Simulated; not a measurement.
The structure below was handed to an optimiser as a first guess. H8NSi3 (intended: SMILES [SiH2]N([SiH3])[SiH3]), reference geometry (rough xTB geometry).

```xyz
12

Si    -1.5434     1.1589    -0.0618
N     -0.0915     0.1889    -0.0492
Si    -0.1827    -1.5447    -0.1755
Si     1.4652     0.9337     0.1831
H     -2.3645     0.8054    -1.2168
H     -2.2612     1.0445     1.2083
H      0.3598    -1.9496    -1.4713
H     -1.5949    -1.9021    -0.0682
H      0.5778    -2.1487     0.9174
H      1.9209     0.7322     1.5630
H      1.2853     2.3606    -0.0976
H      2.4293     0.3209    -0.7314
```
Charge 0, spin multiplicity 2.

Level of theory: B3LYP (VWN5)/def2-TZVP, unrestricted.

After 27 energy evaluations the energy has fallen by 17.98 kJ/mol and the intended bonds are there. The end point (C1): minimum.

Final geometry:
```xyz
12

Si    -1.4385     1.1234    -0.6645
N     -0.0976     0.1424    -0.1279
Si    -0.1783    -1.5976    -0.2974
Si     1.3479     0.8888     0.5132
H     -2.6148     0.2213    -0.8232
H     -1.7392     2.1824     0.3398
H     -0.6409    -1.9664    -1.6559
H     -1.1044    -2.1946     0.6936
H      1.1835    -2.1403    -0.0756
H      1.6320     0.3903     1.8804
H      1.1253     2.3523     0.5565
H      2.5251     0.5980    -0.3392
```

At the end point <S²> = 0.75. Bonds are judged by distance (1.2 times the sum of covalent radii, 1.32 for bridging hydrogen, 1.5 where pieces are held stiffly; atoms across a flat four-ring of two O, N, S or halogen bridges, and doubly bridged s-block atoms, are not joined).
